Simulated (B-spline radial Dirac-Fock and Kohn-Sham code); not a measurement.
Md¹⁵⁺: scattering cross sections and density moments

System: mendelevium as Md¹⁵⁺ in the configuration [Xe] 4f14 5d10 5f6 6s2.

The run's input, task.json:

```json
{"items": [{
  "Z": 101,
  "q": 15,
  "cfg": [[1, 0, 2], [2, 0, 2], [2, 1, 6], [3, 0, 2], [3, 1, 6], [3, 2, 10], [4, 0, 2], [4, 1, 6], [4, 2, 10], [4, 3, 14], [5, 0, 2], [5, 1, 6], [5, 2, 10], [5, 3, 6], [6, 0, 2]],
  "A": 258,
  "rrms": 5.8921,
  "do": ["scatter"],
  "s": [0.0, 0.05, 0.1, 0.15, 0.2, 0.25, 0.3, 0.35, 0.4, 0.45, 0.5, 0.6, 0.7, 0.8, 0.9, 1.0, 1.1, 1.2, 1.4, 1.6, 1.8, 2.0, 2.5, 3.0, 3.5, 4.0, 5.0, 6.0],
  "pz": [0, 0.1, 0.2, 0.3, 0.4, 0.5, 0.6, 0.8, 1.0, 1.2, 1.4, 1.6, 1.8, 2.0, 2.5, 3.0, 4.0, 5.0, 7.0, 10.0, 15.0, 20.0, 30.0, 40.0, 60.0, 100.0],
  "hv_scatter": [1000, 5000, 8047.8, 17479.3, 20000, 30000, 100000, 200000]
}]}
```

Run with: `python xray_run.py task.json out`

Method: relativistic Hartree-Fock (Dirac-Fock) wave functions, averaged over the configuration. Computed with a radial atomic solver.

| Property | Result |
| --- | --- |
| Sum of ⟨r⟩ | 31.30 bohr |
| Sum of ⟨r²⟩ | 19.87 bohr² |
| Sum of ⟨1/r⟩ | 927.85 per bohr |
| Langevin diamagnetic susceptibility | -15.7 × 10⁻⁶ cm³/mol |
| Lamb shielding (α²/3)Σ⟨1/r⟩ | 16470 ppm |

Coherent scattering is the Thomson cross section weighted by f₀², without anomalous dispersion; incoherent scattering is Klein-Nishina weighted by S. The Lamb formula is the non-relativistic shielding expression. Electron correlation is left out. A dash stands where the photon energy is too low for the impulse approximation behind that column.

```
hν (keV)  coherent (b)  incoherent (b)  incoherent per electron (b)
       1          4866               –                            –
       5          3888           4.823                       0.0561
  8.0478          3001           8.540                       0.0993
 17.4793          1511           17.68                        0.206
      20          1301           19.49                        0.227
      30         779.1           24.65                        0.287
     100         126.9           33.41                        0.388
     200         38.74           31.25                        0.363
```
